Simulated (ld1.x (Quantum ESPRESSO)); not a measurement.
# Configuration tests for lanthanum (La) (TM)

- Element: lanthanum (La)
- Generator: ld1.x (Quantum ESPRESSO) 7.5
- Type: norm-conserving Troullier–Martins (Kleinman–Bylander form)
- Functional: LDA (PZ)
- Relativity: scalar-relativistic
- Frozen core: [Kr] 4d10
- Valence charge: 11
- Reference configuration: 4f0 5s2 5p6 5d2 6s1 6p0
- Partial waves: 5s (bound): rc 1.55 bohr; 5p (bound): rc 2.60 bohr; 5d (bound): rc 3.45 bohr; 4f (bound, empty): rc 1.90 bohr
- Local potential: the f channel
- Core correction: Bessel-smoothed model core inside 1.00 bohr

Occupied shells without a wave of their own: 6s. They enter only through the test configuration that unscreens the potential, and ld1.x also counts them in the model core charge.

Energies are relative to the spin-unpolarised reference configuration 4f0 5s2 5p6 5d2 6s1 6p0; without spin polarisation the order of configurations can differ from experiment. Spin-polarised rows fill each open shell by Hund’s rule, majority spin first.

ld1.x takes every shell without a wave as core, so the model core holds the 6s electrons as well and exchange and correlation see them twice. This cancels in the reference configuration, but the file is broken for other ones, and its errors say nothing about a proper core correction.

```csv
valence configuration,charge,ΔE all-electron (eV),error AE − PS (meV)
4f0 5s2 5p6 5d1 6s2 6p0,0,-0.828,-90
4f0 5s2 5p6 5d1 6s1 6p0,+1,5.335,-40
4f0 5s2 5p6 5d1 6s0 6p0,+2,16.487,-160
4f1 5s2 5p6 5d1 6s0 6p0,+1,6.249,-148
4f0 5s2 5p5 5d1 6s2 6p0,+1,26.257,-207
4f0 5s2 5p6 5d1 6s1.5 6p0,+0.5,1.655,-52
4f0 5s2 5p6 5d0 6s2 6p0,+1,5.698,-146
4f0 5s2 5p6 5d2 6s1 6p0 (spin-polarised),0,-0.762,-104
4f0 5s2 5p6 5d1 6s2 6p0 (spin-polarised),0,-0.925,-93
```

Note: ghost states, extra bound levels that the all-electron valence spectrum of the same l lacks: s at -273.8 eV, p at -71.4 eV. A true bound ghost makes a file unfit for plane-wave use.

Time and hardware: the calculation behind this took 5.3 s (wall time) on one thread (processor not recorded).
